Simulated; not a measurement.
Md I, configuration [Rn] 5f13 7s2.

Calculated with a radial shooting solver on a logarithmic mesh with Libxc functionals: Dirac Kohn-Sham, revPBE, spin-unpolarised, spherical densities, finite nucleus; open shells fill j = l - 1/2 first; Fermi nuclear charge, rms radius 5.89 fm (estimated from 0.836 A^(1/3) + 0.57 fm).

Energy parts (eV):
total: -974489.60
kinetic: 1263301.82
electron-nucleus: -2581018.01
Hartree: 358809.94
exchange-correlation: -15583.35

Orbitals (lengths in bohr, moments of r in powers of bohr; r(90%) holds 90 % of the orbital's charge):
orbital  occ.  eigenvalue (eV)  r(90%)
1s1/2       2        -145766.5  0.0221
2s1/2       2        -28240.29  0.0777
2p1/2       2        -27365.82  0.0666
2p3/2       4        -21207.80  0.0819
3s1/2       2        -7331.459   0.189
3p1/2       2        -6920.854   0.181
3p3/2       4        -5467.698   0.209
3d3/2       4        -4821.987   0.186
3d5/2       6        -4544.979   0.194
4s1/2       2        -1962.523   0.393
4p1/2       2        -1769.948   0.393
4p3/2       4        -1373.725   0.448
4d3/2       4        -1070.084   0.449
4d5/2       6        -1000.143   0.464
4f5/2       6        -600.0183   0.456
4f7/2       8        -580.4738   0.463
5s1/2       2        -450.8501   0.785
5p1/2       2        -370.6093   0.814
5p3/2       4        -267.2457   0.930
5d3/2       4        -149.8643    1.04
5d5/2       6        -134.6375    1.08
6s1/2       2         -61.2482    1.76
6p1/2       2         -37.3830    1.99
6p3/2       4         -21.8896    2.45
5f5/2       6          -6.3916    1.73
5f7/2       7          -4.2555    1.82
7s1/2       2          -4.0190    5.72

The highest occupied level is 7s1/2 at -4.019 eV. Summed over all electrons, <r^2> = 86.88 bohr^2, which gives a Langevin (diamagnetic) susceptibility term of -68.8 x 10^-6 cm^3/mol. For comparison, the ionisation energy in NIST's Atomic Spectra Database is 6.6 eV (semi-empirical). In exact Kohn-Sham theory the highest level is minus the ionisation energy, but local and semilocal functionals leave it too shallow, through self-interaction and a potential that decays too fast; potentials with the right tail come closer.

Beside tabulated values, note that spin-unpolarised runs miss the spin-polarisation part of the exchange energy of open shells.

Timing: the run behind this took 0.19 s of wall time on one thread (processor not recorded).
